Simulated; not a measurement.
Exchange energies: the exact (Fock) value of the Kohn-Sham orbitals and density-functional approximations, in hartree. Species: Mn [Ar] 3d5 4s2; Xe [Xe]; Cm55+ [Kr] 4d5; Rf4+ [Rn] 5f14. Calculated with a radial shooting solver on a logarithmic mesh with Libxc functionals: non-relativistic Kohn-Sham, PBE, spin-polarised, spherical densities, point nucleus. Every spin shell is full or empty, so the densities are truly spherical. Functionals are evaluated on that one density, not self-consistently.

functional        Mn        Xe     Cm55+      Rf4+
exact       -50.8762  -179.029  -344.183  -527.127
LDA          -47.613   -170.57   -328.76   -509.42
PBE          -50.750   -178.24   -342.83   -525.46
revPBE       -50.888   -178.47   -343.36   -525.83
RPBE         -50.940   -178.55   -343.51   -525.97
PW91         -50.970   -178.98   -344.21   -527.38
WC           -50.357   -177.51   -341.52   -524.27
SOGGA        -49.462   -175.02   -336.99   -518.67
G96          -51.087   -179.63   -345.77   -529.73
MS2          -50.867   -177.92   -341.98   -523.60
Tao-Mo       -50.755   -177.53   -341.34   -522.85
TASK         -49.487   -175.07   -337.36   -518.62
MVS          -50.891   -179.13   -344.14   -527.34

Timing: 4 timed runs behind this took 0.18 to 0.35 s of wall time each, on one thread (processor not recorded).
